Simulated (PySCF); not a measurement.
Ground-state electric properties of a mixed set of molecules.

All values: wB97X-D/def2-SVPD (PySCF) at PBE0-D3(BJ)/def2-SVP geometries, gas phase, one conformer each. Core orbitals are frozen in the response; Δα² is half the sum of the squared differences of the principal polarisabilities. Atoms past krypton carry effective core potentials. The calculation is non-relativistic apart from the core potentials, for selenium too. Dipoles and anisotropies that the point group forbids are given as zero.

Problem. Rank by HOMO–LUMO gap, highest first.
A. `C=CC(=C)C(Cl)Cl`
B. `C[C@H]1C=C[Se]C1`
C. `C[N]=[Ru](=[O])(=[O])=[O]`
D. `CC(C)(C)[NH][SnH3]`
E. `[F][Al]([Cl])[Cl]`
F. `ClC(Cl)(Cl)C(Cl)(Cl)Cl`

Solution. E (11.68 eV), F (11.32 eV), D (9.85 eV), A (9.29 eV), B (9.02 eV), C (8.07 eV).

Problem. Rank by polarisability anisotropy Δα, lowest first.
A. `[CH3:1][C:2]([CH3:3])([CH3:4])[C:5]([NH2:6])=[O:7]` with C2–C5–N6–H 180° and 0°
B. `[F][Al]([Cl])[Cl]`
C. SnH3(NHtBu), `[H][Sn]([H])([H])[NH]C(C)(C)C`
D. `[CH3:1][C@H:2]1[CH:3]=[CH:4][Se:5][CH2:6]1` with C1–C2–C3–C4 147°, C3–C4–Se5–C6 -13°, C4–Se5–C6–C2 24°, C1–C2–C6–Se5 -156°
E. `[CH2:1]=[CH:2][C:3](=[CH2:4])[CH:5]([Cl:6])[Cl:7]` with C1–C2–C3–C4 180°, C2–C3–C5–Cl6 63°
F. hexachloroethane (`C(Cl)(Cl)(Cl)C(Cl)(Cl)Cl`)

Solution. F (1.07 Å³), A (1.63 Å³), B (2.21 Å³), C (2.99 Å³), E (4.44 Å³), D (5.08 Å³).

Problem. Rank by vertical ionisation energy (ΔSCF), highest first.
A. `ClC(Cl)(Cl)C(Cl)(Cl)Cl`
B. `C=CC(=C)C(Cl)Cl`
C. `CC(C)(C)C(N)=O`

Solution. A (11.04 eV), C (9.43 eV), B (9.15 eV).

All values together:

```csv
SMILES,formula,μ (D),HOMO (eV),LUMO (eV),α (Å³),Δα (Å³),electrons,α per electron (Å³),ΔSCF removal energy (eV)
[H][Sn]([H])([H])[NH]C(C)(C)C,C4H13NSn,0.76,-8.31,1.54,14.74,2.99,94,0.157,–
CC(C)(C)C(N)=O,C5H11NO,3.75,-9.16,2.04,10.75,1.63,56,0.192,9.43
ClC(Cl)(Cl)C(Cl)(Cl)Cl,C2Cl6,0.00,-10.79,0.53,15.25,1.07,114,0.134,11.04
C=CC(=C)C(Cl)Cl,C5H6Cl2,2.05,-9.01,0.28,13.46,4.44,70,0.192,9.15
[F][Al]([Cl])[Cl],AlCl2F,0.51,-11.64,0.04,7.04,2.21,56,0.126,–
C[C@H]1C=C[Se]C1,C5H8Se,1.72,-7.54,1.48,12.63,5.08,72,0.175,–
C[N]=[Ru](=[O])(=[O])=[O],CH3NO3Ru,5.12,-10.38,-2.30,10.93,5.09,84,0.130,–
```

Conformers: `[CH3:1][C:2]([CH3:3])([CH3:4])[C:5]([NH2:6])=[O:7]` with C2–C5–N6–H 180° and 0°; `[CH2:1]=[CH:2][C:3](=[CH2:4])[CH:5]([Cl:6])[Cl:7]` with C1–C2–C3–C4 180°, C2–C3–C5–Cl6 63°; `[CH3:1][C@H:2]1[CH:3]=[CH:4][Se:5][CH2:6]1` with C1–C2–C3–C4 147°, C3–C4–Se5–C6 -13°, C4–Se5–C6–C2 24°, C1–C2–C6–Se5 -156°.

A dash marks a removal energy that wasn't run or isn't settled.

Problem. How closely does the mean polarisability follow the number of electrons in this set?

Solution. The correlation coefficient is 0.77; α per electron runs from 0.126 to 0.192 Å³.

Timing: 7 timed runs behind this (TDDFT wB97X-D/def2-SVPD; inputs of 4 to 19 atoms) needed 9.3 s to 3.9 min of wall time each (median 1.9 min), on one thread of Intel Xeon at 2.5 GHz (where recorded). Some hosts were shared with other jobs.
